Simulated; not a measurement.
Species: the astatine ion At2+. Configuration: [Hg] 6p3 (the NIST ground configuration). All-electron calculation, Dirac Kohn-Sham, exchange-only PBE, spin-unpolarised, spherical densities, point nucleus; open shells are shared between the two j in proportion to 2j + 1. Program: a radial shooting solver on a logarithmic mesh with Libxc functionals.

Normalised radial functions P(r) = r R(r) (large component), r in bohr:

r	5d5/2	6s1/2	6p1/2
0.0006878	0.0000	0.0338	0.0039
0.001076	0.0000	0.0461	0.0059
0.001698	0.0000	0.0617	0.0093
0.00268	0.0001	0.0793	0.0151
0.004194	0.0005	0.0947	0.0248
0.006617	0.0018	0.0995	0.0415
0.01036	0.0062	0.0788	0.0673
0.01634	0.0200	0.0151	0.1018
0.02558	0.0580	-0.0843	0.1278
0.04035	0.1477	-0.1526	0.1020
0.06367	0.2958	-0.0564	-0.0239
0.09965	0.3847	0.1717	-0.1700
0.1572	0.1343	0.1301	-0.0747
0.2461	-0.4211	-0.2576	0.2258
0.3883	-0.4333	-0.0800	0.0768
0.6077	0.4661	0.4520	-0.3757
0.9588	1.0717	-0.0644	-0.0611
1.513	0.6963	-0.8294	0.6619
2.368	0.1927	-0.6292	0.7033
3.736	0.0179	-0.1516	0.2673
5.847	0.0004	-0.0096	0.0331

5d5/2: eigenvalue -55.504 eV, 2 radial nodes at r = 0.176, 0.496 bohr, <r> = 1.14 bohr, 90 % of the charge inside 1.69 bohr. 6s1/2: eigenvalue -35.982 eV, 5 radial nodes at r = 0.0176, 0.0715, 0.184, 0.411, 0.930 bohr, <r> = 1.89 bohr, 90 % of the charge inside 2.72 bohr. 6p1/2: eigenvalue -24.779 eV, 4 radial nodes at r = 0.0596, 0.176, 0.416, 0.994 bohr, <r> = 2.20 bohr, 90 % of the charge inside 3.20 bohr.

The run behind this took 0.21 s (wall time) on one thread (processor not recorded).
